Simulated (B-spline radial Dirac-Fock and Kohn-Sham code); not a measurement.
# Auger parameter of neptunium: the L3 level and its strongest L3-MM line

These are calculated numbers from a B-spline atomic structure program; the model is ΔSCF Dirac-Fock with Breit, self-energy and vacuum polarisation, finite nucleus, configuration average. The modified Auger parameter α′ is the binding energy plus the kinetic energy of the Auger electron; it does not depend on the energy zero. For free ions it tends to fall with charge, since less charge screens the final holes.

| species | configuration | binding 2p3/2 (eV) | Auger line | kinetic (eV) | α′ (eV) |
| --- | --- | --- | --- | --- | --- |
| Np | [Rn] 5f4 6d1 7s2 | 17615.4 | M4M5 J=4 | 9976.3 | 27591.7 |
| Np | [Rn] 5f4 7s2 7p1 | 17618.4 | M4M5 J=4 | 9972.9 | 27591.3 |
| Np | [Rn] 5f3 6d2 7s2 | 17620.8 | M4M5 J=4 | 9969.2 | 27590.0 |
| Np⁺ | [Rn] 5f4 6d1 7s1 | 17622.1 | M4M5 J=4 | 9968.4 | 27590.5 |
| Np⁺ | [Rn] 5f4 6d2 | 17620.5 | M4M5 J=4 | 9970.5 | 27591.0 |
| Np²⁺ | [Rn] 5f5 | 17624.6 | M4M5 J=4 | 9966.6 | 27591.1 |
| Np³⁺ | [Rn] 5f4 | 17640.3 | M4M5 J=4 | 9948.0 | 27588.3 |
| Np⁴⁺ | [Rn] 5f3 | 17657.8 | M4M5 J=4 | 9927.8 | 27585.6 |
| Np⁵⁺ | [Rn] 5f2 | 17677.0 | M4M5 J=4 | 9906.1 | 27583.1 |
| Np⁵⁺ | [Rn] 5f1 7p1 | 17687.8 | M4M5 J=4 | 9893.5 | 27581.3 |
| Np⁵⁺ | [Rn] 5f1 7s1 | 17686.6 | M4M5 J=4 | 9894.7 | 27581.2 |
| Np⁵⁺ | [Rn] 7s2 | 17696.7 | M4M5 J=4 | 9882.7 | 27579.4 |
| Np⁶⁺ | [Rn] 5f1 | 17697.5 | M4M5 J=4 | 9883.1 | 27580.6 |
| Np⁷⁺ | [Xe] 4f14 5d10 5f1 6s2 6p5 | 17714.8 | M4M5 J=4 | 9865.3 | 27580.1 |
